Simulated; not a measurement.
`C[S][Ge][SH]` + `C=O` → `[SH][GeH]` + `CSC=O`  (formal exchange of groups at a Ge–S bond)

Gas-phase electronic energies from the program, PBE0-D4/def2-TZVP geometries. CCSD(T)/CBS adds triple-zeta CCSD(T) − MP2 to the extrapolated MP2 energy (def2 sets, frozen cores). This one scheme is used for every species. DFT in def2-TZVPP. For Ge outer-core shells are correlated without core-valence functions, which leaves a few kJ/mol of doubt a bond. Scalar relativity is left out up to krypton. Each species was taken in one conformer, which may not be the lowest.

`C[S][Ge][SH]`:

Cartesian coordinates in Å:
```
C 0.319 -0.110 1.584
S -0.470 0.486 0.064
Ge 0.547 -0.755 -1.465
S -0.517 0.085 -3.252
H -0.445 -0.514 2.247
H 1.052 -0.889 1.368
H 0.820 0.723 2.076
H -1.306 0.973 -2.621
```

`C=O`:

Z-matrix (Å, degrees):
```
C
O 1 1.195
H 1 1.109 2 122.0
H 1 1.109 2 122.0 3 -180.0
```

`[SH][GeH]`:

Z-matrix (Å, degrees):
```
S
Ge 1 2.225
H 1 1.342 2 100.2
H 2 1.595 1 93.7 3 -0.0
```

`CSC=O`:

```xyz
8

C    -0.771   -0.011    0.908
S    -0.289    1.054   -0.454
C     0.963    0.061   -1.170
O     1.314   -1.015   -0.772
H    -1.133   -0.965    0.527
H    -1.566    0.503    1.446
H     0.078   -0.182    1.569
H     1.404    0.555   -2.055
```

```json
{"level": "PBE-D4", "ΔE (kJ/mol)": "70.0"}
{"level": "PBE0-D4", "ΔE (kJ/mol)": "75.9"}
{"level": "PBE", "ΔE (kJ/mol)": "67.0"}
{"level": "SCS-MP2/def2-QZVPP", "ΔE (kJ/mol)": "88.1"}
```

Question: What does CCSD(T)/CBS give? (Best estimate.)

Answer: The calculation gave: +86.2 kJ/mol. The listed levels differ from it by -16.2, -10.3, -19.2, 1.9 kJ/mol.

Largest T1 diagnostic among the species: 0.016.

From PBE to PBE0 (25 % exact exchange), in def2-TZVPP and without D4, ΔE moves by +6.0 kJ/mol. The D4 term adds +5.2 kJ/mol with B3LYP and +2.9 kJ/mol with PBE0; it sums over pairs of atoms, weighted by their polarisabilities, and B3LYP, whose exchange is more repulsive, gets the larger term.

B3LYP here is the variant with VWN-RPA as its local correlation; programs differ in this.

CCSD(T)/CBS has its own doubt, a few kJ/mol and more with outer-core shells, so smaller differences from it don't rank the levels.

Wall times of runs on species here (4 to 8 atoms): PBE-D4/def2-TZVPP single point (4 runs), 0.4 to 3.8 s each on 2 threads; PBE0-D4/def2-TZVPP single point (4 runs), 0.35 to 5 s each on 2 threads; CCSD(T)/def2-TZVPP single point (4 runs), 1 to 55 s each on 2 threads, plus one NVIDIA H100 GPU for one of the runs; MP2/def2-QZVPP single point, 17 s on 2 threads; PBE0-D4/def2-TZVP vibrational analysis (3 runs), 4 to 93 s each on 2 threads; CCSD(T)/def2-QZVPP single point (3 runs), 7 to 65 s each on 2 threads, plus one NVIDIA H100 GPU for one of the runs. They ran on AMD EPYC 7R13 or Arm Neoverse V1 (where recorded). Some hosts and some GPUs were shared, so the times are rough. The program was a development build.
